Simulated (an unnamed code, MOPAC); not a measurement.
Si29H35(Cl)1 nanodot, groups spread as far apart as possible, neutral singlet in the gas phase. 

Cartesian coordinates (Å):
```xyz
65

Si     0.0188     0.0188    -0.0152
Si    -1.3301    -1.3303     1.3553
Si    -1.3540     1.3678    -1.3668
Si     1.3678    -1.3541    -1.3667
Si     1.3720     1.3718     1.3520
Si    -2.6804    -2.6795    -0.0187
Si    -2.7115     0.0042    -2.7318
Si    -2.7193    -0.0021     2.7177
Si    -2.7256     2.7156    -0.0003
Si     0.0038    -2.7114    -2.7315
Si    -0.0012    -2.7190     2.7182
Si     0.0089     2.7314    -2.7258
Si    -0.0028     2.7236     2.7122
Si     2.7159    -2.7255    -0.0002
Si     2.7315     0.0088    -2.7258
Si     2.7241    -0.0026     2.7122
Si     2.7338     2.7337    -0.0091
Si    -4.0758    -1.4620    -1.4769
Si    -4.0836     1.4592     1.4662
Si    -1.4625    -4.0754    -1.4763
Si    -1.4602    -1.4601    -4.0945
Si    -1.4684     1.4699     4.0739
Si    -1.4739     4.0808     1.4617
Si     1.4598    -4.0835     1.4664
Si     1.4706    -1.4681     4.0741
Si     1.4800     1.4799    -4.0829
Si     1.4763     4.0916    -1.4735
Si     4.0812    -1.4737     1.4617
Si     4.0917     1.4762    -1.4735
H     -3.5831     0.8870    -3.5954
H     -3.5671    -0.9129     3.5732
H     -3.5945     3.5774    -0.8877
H      0.8866    -3.5832    -3.5951
H     -0.9084    -3.5670     3.5772
H     -0.8738     3.5978    -3.5948
H      0.8793     3.5931     3.5789
H      3.5777    -3.5943    -0.8877
H      3.5978    -0.8739    -3.5947
H      3.5936     0.8797     3.5788
H      3.6015     3.6014     0.8738
H     -4.6893    -2.4543    -2.4358
H     -5.1861    -0.7570    -0.7509
H     -5.1938     0.7400     0.7515
H     -4.7101     2.4337     2.4358
H     -2.4565    -4.6888    -2.4332
H     -0.7564    -5.1860    -0.7516
H     -2.4313    -2.4313    -4.7234
H     -0.7404    -0.7403    -5.2009
H     -2.4403     2.4462     4.6943
H     -0.7511     0.7605     5.1890
H     -2.4457     4.7027     2.4370
H     -0.7642     5.1945     0.7424
H      0.7408    -5.1938     0.7516
H      2.4343    -4.7099     2.4360
H      0.7612    -0.7508     5.1892
H      2.4468    -2.4401     4.6945
H      0.7700     0.7699    -5.2023
H      2.4558     2.4556    -4.6982
H      0.7621     5.2040    -0.7567
H      2.4458     4.7157    -2.4497
H      4.7030    -2.4456     2.4370
H      5.1949    -0.7641     0.7424
H      5.2041     0.7620    -0.7567
H      4.7158     2.4457    -2.4497
Cl    -3.8643    -3.8582     1.2784
```
Charge 0, multiplicity 1.

All levels are single points at this geometry (PBE-D3(BJ)/def2-SVP); Pople sets use spherical d functions. Orbital energies aren't observables, and empty levels follow the basis.

| level | HOMO (eV) | LUMO (eV) | gap (eV) | dipole (D) | vertical IE, Delta-SCF (eV) |
|---|---|---|---|---|---|
| PBE-D3(BJ)/def2-SVP in the unnamed code | -6.20 | -2.54 | 3.66 | 1.34 | 7.57 |
| PBE0-D3(BJ)/def2-SVP in the unnamed code | -7.18 | -1.93 | 5.26 | 1.53 | 8.09 |
| AM1 in MOPAC | -9.66 | -1.93 | 7.73 | 1.69 | – |
| PM3 in MOPAC | -8.42 | -2.85 | 5.57 | 1.88 | – |
| PM6 in MOPAC | -8.49 | -2.67 | 5.82 | 1.36 | – |
| PM7 in MOPAC | -9.44 | -0.89 | 8.55 | 2.72 | – |

The unnamed code is a quantum-chemistry and plane-wave program.
